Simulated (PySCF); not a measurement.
## Run times: californium in cc-pVTZ-X2C

Measured wall times of calculations with PySCF 2.14 in cc-pVTZ-X2C (11s10p8d6f3g1h, 161 functions), with scalar relativity by spin-free X2C-1e, run from one Python driver. Hardware: 2 threads of Neoverse-V2 on a shared host, 2.6 GiB allowed. The two-electron integrals over 161 functions were computed once and kept in memory (62 CPU seconds with the set-up); the times below exclude them. Kohn-Sham runs start from converged Hartree-Fock orbitals.

Launch command (the driver calls PySCF for each step listed in the task file):

```bash
OMP_NUM_THREADS=2 python atomrun2.py TASK.json OUT
```

```csv
species,step,iterations,wall time (s)
Cf²⁺ [Rn] 5f10,UHF with spin-orbit constants,7,40
Cf²⁺ [Rn] 5f10,LDA,7,3.7
Cf²⁺ [Rn] 5f10,PBE,7,6.2
Cf²⁺ [Rn] 5f10,PBE0,7,8.7
Cf²⁺ [Rn] 5f10,r2SCAN,7,13
Cf²⁺ [Rn] 5f10,MP2 (18 electrons),,3
```

Roughly how long does MP2 (36 electrons) take for Cf²⁺ [Rn] 5f10 here?

About 4.9 s.

Peak memory of the process: 2.6 GiB. Times on a shared host vary from run to run.
